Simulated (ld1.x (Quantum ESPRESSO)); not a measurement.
## PBE RRKJ dataset for phosphorus, non-relativistic all-electron reference.

ld1.x (Quantum ESPRESSO) 7.5 input, shortened:

```
&input
   title='P', zed=15., rel=0, dft='PBE', iswitch=3,
   config='[Ne] 3s2 3p0'
 /
 &inputp
   pseudotype=2, tm=.false., rho0=0.01, lloc=0,
   nlcc=.false.
 /
2
3P  2  1   0.00   0.00  1.05  1.05  0.0
3S  1  0   2.00   0.00  1.15  1.15  0.0
 &test
   configts(1)='3s2 3p0'
 /
```

All-electron outer shells of the reference configuration (PBE, non-relativistic, ld1.x):

```json
{"shell": "3s", "level (eV)": "-45.50", "outermost node (bohr)": "0.65", "outermost maximum (bohr)": "1.48"}
{"shell": "3p", "level (eV)": "-35.36", "outermost node (bohr)": "0.63", "outermost maximum (bohr)": "1.60"}
```

What the tests gave:

* Cutoffs needed: 60 Ry and 160 Ry (the cutoffs (Ry, on a coarse ladder) from which the occupation-weighted sum of valence levels, in a spherical-Bessel basis at the reference potential, stays within 10 and 1 mRy of its value at 400 Ry) The cutoffs count occupied waves only; the empty 3p level needs 100 Ry at the loose tolerance.
* Ghost test: no extra level below or beside the all-electron valence levels (p, s, d, f tested) (spherical-Bessel basis up to 400 Ry, 20 bohr box)
* Largest excitation error: +138 meV (all-electron minus pseudo) for 3s1 3p4, out of 7 test configurations

Generation and tests took about 1.1 s on one core of a shared server CPU.
